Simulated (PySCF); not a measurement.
PySCF job for C4H8O2, SMILES C[C@]1(O)C[C@@H]1O, PBE/def2-TZVP. Coordinates come from a ωB97X-D3(BJ)/def2-SVP optimisation. The structure was generated by enumeration; whether it is a known compound was not checked. The values are those of a single conformer.

```python
import numpy as np
from pyscf import gto, scf, dft, lo
from pyscf.data import radii
from pyscf.prop.polarizability import rks as pol

mol = gto.M(
    atom='''
    C     1.32367948   -0.93565117    0.40199884
    C     0.41959742    0.01186530   -0.34989653
    O     0.65124829    0.08572559   -1.72873582
    C     0.01134712    1.31903907    0.26436381
    C    -0.99888354    0.20499895    0.10152848
    O    -1.42790189   -0.50790587    1.21870294
    H     1.05843915   -0.96648508    1.46686278
    H     1.22123187   -1.95937923    0.00303227
    H     2.37407568   -0.62412953    0.29246655
    H     0.44520502   -0.78044053   -2.10110517
    H     0.36478248    1.52777607    1.27886145
    H    -0.06121111    2.17920902   -0.40656492
    H    -1.73663202    0.32363921   -0.70516858
    H    -1.98710500    0.07573926    1.74391125
    ''',
    basis='def2-TZVP',
    charge=0,
    spin=0,
    max_memory=1600,
    verbose=4,
)
mf = dft.RKS(mol, xc='pbe').density_fit(auxbasis='def2-universal-jkfit')
mf.grids.level = 3
mf.conv_tol = 1e-10
mf.max_cycle = 100
mf.kernel()
mf.analyze()

# [left out here: the lines that compute and print the populations, bond orders and multipoles]
```

It prints:

```
PySCF version 2.14.0

[INPUT] verbose = 4
[INPUT] num. atoms = 14
[INPUT] num. electrons = 48
[INPUT] charge = 0
[INPUT] spin (= nelec alpha-beta = 2S) = 0
[INPUT] symmetry False subgroup None
[INPUT] Mole.unit = angstrom
[INPUT] Symbol           X                Y                Z      unit          X                Y                Z       unit  Magmom
[INPUT]  1 C      1.323679480000  -0.935651170000   0.401998840000 AA    2.501391693907  -1.768124459429   0.759667709993 Bohr   0.0
[INPUT]  2 C      0.419597420000   0.011865300000  -0.349896530000 AA    0.792924206374   0.022422167386  -0.661208613636 Bohr   0.0
[INPUT]  3 O      0.651248290000   0.085725590000  -1.728735820000 AA    1.230680907191   0.161997886967  -3.266837241525 Bohr   0.0
[INPUT]  4 C      0.011347120000   1.319039070000   0.264363810000 AA    0.021442949103   2.492622589901   0.499575198147 Bohr   0.0
[INPUT]  5 C     -0.998883540000   0.204998950000   0.101528480000 AA   -1.887616320936   0.387391871323   0.191861021043 Bohr   0.0
[INPUT]  6 O     -1.427901890000  -0.507905870000   1.218702940000 AA   -2.698343504849  -0.959802991359   2.303014783802 Bohr   0.0
[INPUT]  7 H      1.058439150000  -0.966485080000   1.466862780000 AA    2.000160113017  -1.826392104678   2.771968916518 Bohr   0.0
[INPUT]  8 H      1.221231870000  -1.959379230000   0.003032270000 AA    2.307793768890  -3.702690118861   0.005730159836 Bohr   0.0
[INPUT]  9 H      2.374075680000  -0.624129530000   0.292466550000 AA    4.486352834191  -1.179433877954   0.552681680096 Bohr   0.0
[INPUT] 10 H      0.445205020000  -0.780440530000  -2.101105170000 AA    0.841315557082  -1.474818858210  -3.970513330208 Bohr   0.0
[INPUT] 11 H      0.364782480000   1.527776070000   1.278861450000 AA    0.689338982240   2.887078351964   2.416697891764 Bohr   0.0
[INPUT] 12 H     -0.061211110000   2.179209020000  -0.406564920000 AA   -0.115672233681   4.118108215982  -0.768296350656 Bohr   0.0
[INPUT] 13 H     -1.736632020000   0.323639210000  -0.705168580000 AA   -3.281758896950   0.611589470071  -1.332575487848 Bohr   0.0
[INPUT] 14 H     -1.987105000000   0.075739260000   1.743911250000 AA   -3.755084230754   0.143126458277   3.295514648048 Bohr   0.0

nuclear repulsion = 253.598319056271
number of shells = 98
number of NR pGTOs = 340
number of NR cGTOs = 234
basis = def2-TZVP
ecp = {}


[settings echo left out]
init E= -307.972779862242
  HOMO = -0.306801997056842  LUMO = -0.0208394218322656  gap/eV = 7.78144
cycle= 1 E= -307.199450976151  delta_E= 0.773  |g|= 1.02  |ddm|= 2.79
  HOMO = -0.0679146888134032  LUMO = 0.0390457958832933  gap/eV = 2.91054
cycle= 2 E= -306.672676830964  delta_E= 0.527  |g|= 1.94  |ddm|= 7.51
  HOMO = -0.212757884829396  LUMO = 0.00509102550835437  gap/eV = 5.92797
cycle= 3 E= -307.389290169477  delta_E= -0.717  |g|= 0.19  |ddm|= 6.57
  HOMO = -0.217209683672992  LUMO = 0.0051412636857881  gap/eV = 6.05048
cycle= 4 E= -307.395197412805  delta_E= -0.00591  |g|= 0.0919  |ddm|= 0.221
  HOMO = -0.212651811235358  LUMO = 0.00667373256372369  gap/eV = 5.96815
cycle= 5 E= -307.397146403596  delta_E= -0.00195  |g|= 0.0138  |ddm|= 0.0808
  HOMO = -0.212902872481361  LUMO = 0.00640044608868011  gap/eV = 5.96755
cycle= 6 E= -307.397181305649  delta_E= -3.49e-05  |g|= 0.00605  |ddm|= 0.0204
  HOMO = -0.212880571069022  LUMO = 0.00637960122079349  gap/eV = 5.96637
cycle= 7 E= -307.397188991331  delta_E= -7.69e-06  |g|= 0.00128  |ddm|= 0.00575
  HOMO = -0.212899552140141  LUMO = 0.00636567265558462  gap/eV = 5.96651
cycle= 8 E= -307.397189264227  delta_E= -2.73e-07  |g|= 0.000493  |ddm|= 0.00219
  HOMO = -0.212930381478748  LUMO = 0.00636388679038559  gap/eV = 5.96730
cycle= 9 E= -307.397189301282  delta_E= -3.71e-08  |g|= 0.000203  |ddm|= 0.000731
  HOMO = -0.212925272068104  LUMO = 0.0063607409435138  gap/eV = 5.96708
cycle= 10 E= -307.397189309605  delta_E= -8.32e-09  |g|= 3.13e-05  |ddm|= 0.000324
  HOMO = -0.212925552761374  LUMO = 0.0063611742456307  gap/eV = 5.96710
cycle= 11 E= -307.39718930971  delta_E= -1.05e-10  |g|= 2.27e-05  |ddm|= 6.8e-05
  HOMO = -0.212925615549364  LUMO = 0.0063610050780559  gap/eV = 5.96709
cycle= 12 E= -307.397189309831  delta_E= -1.22e-10  |g|= 3.12e-06  |ddm|= 2.45e-05
  HOMO = -0.212925468261597  LUMO = 0.00636107980723312  gap/eV = 5.96709
cycle= 13 E= -307.397189309833  delta_E= -1.59e-12  |g|= 6.59e-07  |ddm|= 4.02e-06
  HOMO = -0.21292542774614  LUMO = 0.00636108542627853  gap/eV = 5.96709
Extra cycle  E= -307.397189309832  delta_E= 6.82e-13  |g|= 1.11e-06  |ddm|= 1.95e-06
converged SCF energy = -307.397189309832
**** SCF Summaries ****
Total Energy =                        -307.397189309832356
Nuclear Repulsion Energy =             253.598319056271094
One-electron Energy =                 -921.060498709795297
Two-electron Energy =                  360.064990343691932
Two-electron Coulomb Energy =          401.611716961358013
DFT Exchange-Correlation Energy =      -41.546726617666089
[...]
pop of  2 O 4dz^2         0.00012
pop of  2 O 4dxz          0.00008
pop of  2 O 4dx2-y2       0.00026
pop of  2 O 4f-3          0.00016
pop of  2 O 4f-2          0.00005
pop of  2 O 4f-1          0.00004
pop of  2 O 4f+0          0.00031
pop of  2 O 4f+1          0.00009
pop of  2 O 4f+2          0.00018
pop of  2 O 4f+3          0.00014
pop of  3 C 1s            1.99985
pop of  3 C 2s            1.00943
pop of  3 C 3s            0.00263
pop of  3 C 4s            0.00130
pop of  3 C 5s            0.00011
pop of  3 C 2px           1.13313
pop of  3 C 2py           0.99005
pop of  3 C 2pz           1.12447
pop of  3 C 3px           0.00268
pop of  3 C 3py           0.00476
pop of  3 C 3pz           0.00329
pop of  3 C 4px           0.00049
pop of  3 C 4py           0.00045
pop of  3 C 4pz           0.00038
pop of  3 C 3dxy          0.00123
pop of  3 C 3dyz          0.00166
pop of  3 C 3dz^2         0.00171
pop of  3 C 3dxz          0.00048
pop of  3 C 3dx2-y2       0.00201
pop of  3 C 4dxy          0.00026
pop of  3 C 4dyz          0.00052
pop of  3 C 4dz^2         0.00035
pop of  3 C 4dxz          0.00027
pop of  3 C 4dx2-y2       0.00017
pop of  3 C 4f-3          0.00031
pop of  3 C 4f-2          0.00014
pop of  3 C 4f-1          0.00039
pop of  3 C 4f+0          0.00051
pop of  3 C 4f+1          0.00034
pop of  3 C 4f+2          0.00063
pop of  3 C 4f+3          0.00018
pop of  4 C 1s            1.99986
pop of  4 C 2s            0.95131
pop of  4 C 3s            0.00393
pop of  4 C 4s            0.00088
pop of  4 C 5s            0.00012
pop of  4 C 2px           0.98278
pop of  4 C 2py           1.03665
pop of  4 C 2pz           0.93842
pop of  4 C 3px           0.00585
pop of  4 C 3py           0.00417
pop of  4 C 3pz           0.00442
pop of  4 C 4px           0.00042
pop of  4 C 4py           0.00028
pop of  4 C 4pz           0.00070
pop of  4 C 3dxy          0.00194
pop of  4 C 3dyz          0.00152
pop of  4 C 3dz^2         0.00384
pop of  4 C 3dxz          0.00158
pop of  4 C 3dx2-y2       0.00237
pop of  4 C 4dxy          0.00025
pop of  4 C 4dyz          0.00025
pop of  4 C 4dz^2         0.00021
pop of  4 C 4dxz          0.00042
pop of  4 C 4dx2-y2       0.00030
pop of  4 C 4f-3          0.00028
pop of  4 C 4f-2          0.00029
pop of  4 C 4f-1          0.00031
pop of  4 C 4f+0          0.00017
pop of  4 C 4f+1          0.00081
pop of  4 C 4f+2          0.00054
pop of  4 C 4f+3          0.00020
pop of  5 O 1s            1.99993
pop of  5 O 2s            1.63209
pop of  5 O 3s            0.00538
pop of  5 O 4s            0.00074
pop of  5 O 5s            0.00005
pop of  5 O 2px           1.72222
pop of  5 O 2py           1.66612
pop of  5 O 2pz           1.45221
pop of  5 O 3px           0.00683
pop of  5 O 3py           0.00286
pop of  5 O 3pz           0.00685
pop of  5 O 4px           0.00019
pop of  5 O 4py           0.00028
pop of  5 O 4pz           0.00005
pop of  5 O 3dxy          0.00348
pop of  5 O 3dyz          0.00320
pop of  5 O 3dz^2         0.00094
pop of  5 O 3dxz          0.00148
pop of  5 O 3dx2-y2       0.00210
pop of  5 O 4dxy          0.00021
pop of  5 O 4dyz          0.00013
pop of  5 O 4dz^2         0.00006
pop of  5 O 4dxz          0.00013
pop of  5 O 4dx2-y2       0.00015
pop of  5 O 4f-3          0.00004
pop of  5 O 4f-2          0.00043
pop of  5 O 4f-1          0.00012
pop of  5 O 4f+0          0.00011
pop of  5 O 4f+1          0.00016
pop of  5 O 4f+2          0.00008
pop of  5 O 4f+3          0.00006
pop of  6 H 1s            0.86118
pop of  6 H 2s            0.00425
pop of  6 H 3s            0.00263
pop of  6 H 2px           0.00017
pop of  6 H 2py           0.00006
pop of  6 H 2pz           0.00060
pop of  7 H 1s            0.88199
pop of  7 H 2s            0.00382
pop of  7 H 3s            0.00235
pop of  7 H 2px           0.00005
pop of  7 H 2py           0.00056
pop of  7 H 2pz           0.00009
pop of  8 H 1s            0.87185
pop of  8 H 2s            0.00437
pop of  8 H 3s            0.00249
pop of  8 H 2px           0.00055
pop of  8 H 2py           0.00009
pop of  8 H 2pz           0.00006
pop of  9 H 1s            0.64963
pop of  9 H 2s            0.00712
pop of  9 H 3s            0.00615
pop of  9 H 2px           0.00198
pop of  9 H 2py           0.00098
pop of  9 H 2pz           0.00083
pop of  10 H 1s           0.86738
pop of  10 H 2s           0.00433
pop of  10 H 3s           0.00260
pop of  10 H 2px          0.00026
pop of  10 H 2py          0.00024
pop of  10 H 2pz          0.00052
pop of  11 H 1s           0.85765
pop of  11 H 2s           0.00490
pop of  11 H 3s           0.00273
pop of  11 H 2px          0.00020
pop of  11 H 2py          0.00045
pop of  11 H 2pz          0.00033
pop of  12 H 1s           0.88631
pop of  12 H 2s           0.00542
pop of  12 H 3s           0.00299
pop of  12 H 2px          0.00067
pop of  12 H 2py          0.00029
pop of  12 H 2pz          0.00049
pop of  13 H 1s           0.64352
pop of  13 H 2s           0.00747
pop of  13 H 3s           0.00623
pop of  13 H 2px          0.00161
pop of  13 H 2py          0.00111
pop of  13 H 2pz          0.00106
 [note: PySCF takes these on meta-Lowdin orbitals]
 ** Mulliken atomic charges  **
charge of    0C =     -0.36336
charge of    1C =      0.21824
charge of    2O =     -0.51434
charge of    3C =     -0.28417
charge of    4C =      0.05494
charge of    5O =     -0.50868
charge of    6H =      0.13110
charge of    7H =      0.11114
charge of    8H =      0.12057
charge of    9H =      0.33331
charge of   10H =      0.12467
charge of   11H =      0.13373
charge of   12H =      0.10384
charge of   13H =      0.33900
Dipole moment(X, Y, Z, Debye): -0.87452,  0.06653,  0.61499
Mulliken charges [-0.3588  0.223  -0.4001 -0.2499 -0.0602 -0.3964  0.1229  0.0994  0.1222
  0.2903  0.1134  0.1084  0.0863  0.2994] spin [0. 0. 0. 0. 0. 0. 0. 0. 0. 0. 0. 0. 0. 0.]
lowdin charges [-0.2746 -0.4088  0.0483 -0.1983 -0.3356  0.0225  0.1341  0.1257  0.1289
  0.1741  0.1383  0.1396  0.1318  0.1742] spin [0. 0. 0. 0. 0. 0. 0. 0. 0. 0. 0. 0. 0. 0.]
meta_lowdin charges [-0.3634  0.2182 -0.5143 -0.2842  0.0549 -0.5087  0.1311  0.1111  0.1206
  0.3333  0.1247  0.1337  0.1038  0.339 ] spin [0. 0. 0. 0. 0. 0. 0. 0. 0. 0. 0. 0. 0. 0.]
IAO charges [-0.4465  0.2114 -0.5358 -0.3374  0.0285 -0.531   0.1593  0.14    0.1505
  0.3528  0.1531  0.1637  0.1324  0.3588] spin [0. 0. 0. 0. 0. 0. 0. 0. 0. 0. 0. 0. 0. 0.]
bond order C1-C2: Mayer 1.018, Wiberg (Lowdin) 1.230
bond order C1-O3: Mayer 0.010, Wiberg (Lowdin) 0.118
bond order C2-O3: Mayer 1.093, Wiberg (Lowdin) 1.556
bond order C1-C4: Mayer 0.014, Wiberg (Lowdin) 0.131
bond order C2-C4: Mayer 0.913, Wiberg (Lowdin) 1.188
bond order O3-C4: Mayer -0.056, Wiberg (Lowdin) 0.106
bond order C1-C5: Mayer -0.016, Wiberg (Lowdin) 0.127
bond order C2-C5: Mayer 0.880, Wiberg (Lowdin) 1.153
bond order O3-C5: Mayer 0.029, Wiberg (Lowdin) 0.116
bond order C4-C5: Mayer 0.985, Wiberg (Lowdin) 1.223
bond order C4-O6: Mayer 0.033, Wiberg (Lowdin) 0.112
bond order C5-O6: Mayer 1.167, Wiberg (Lowdin) 1.615
bond order C1-H7: Mayer 0.944, Wiberg (Lowdin) 0.884
bond order C1-H8: Mayer 0.955, Wiberg (Lowdin) 0.891
bond order C1-H9: Mayer 0.969, Wiberg (Lowdin) 0.894
bond order C2-H10: Mayer 0.006, Wiberg (Lowdin) 0.101
bond order O3-H10: Mayer 0.896, Wiberg (Lowdin) 1.008
bond order C4-H11: Mayer 0.953, Wiberg (Lowdin) 0.858
bond order C4-H12: Mayer 0.934, Wiberg (Lowdin) 0.860
bond order C5-H13: Mayer 0.976, Wiberg (Lowdin) 0.836
bond order C5-H14: Mayer 0.009, Wiberg (Lowdin) 0.105
bond order O6-H14: Mayer 0.894, Wiberg (Lowdin) 1.013
dipole / D [-0.8745  0.0665  0.615 ] traceless quadrupole (Buckingham) / D A [[ 0.1926 -4.3685  0.2438]
 [-4.3685 -0.8551  7.4428]
 [ 0.2438  7.4428  0.6625]]
ESP charges [-0.6079  0.6395 -0.6299 -0.5303  0.0211 -0.5774  0.1786  0.1422  0.1454
  0.3689  0.1762  0.1845  0.0719  0.4173]
Isotropic polarizability 57.5707423265
Polarizability anisotropy 0.601432829713
 [note: both in bohr^3. PySCF forms this anisotropy from the diagonal elements alone (xx 57.97, yy 57.40, zz 57.34), so it depends on the axes. The off-diagonal elements (xy -2.90, xz -2.68, yz 0.99) make the molecule's true, rotation-invariant anisotropy much larger.]
```

The run converged.

Cost: about 90 core-seconds (a rough figure).
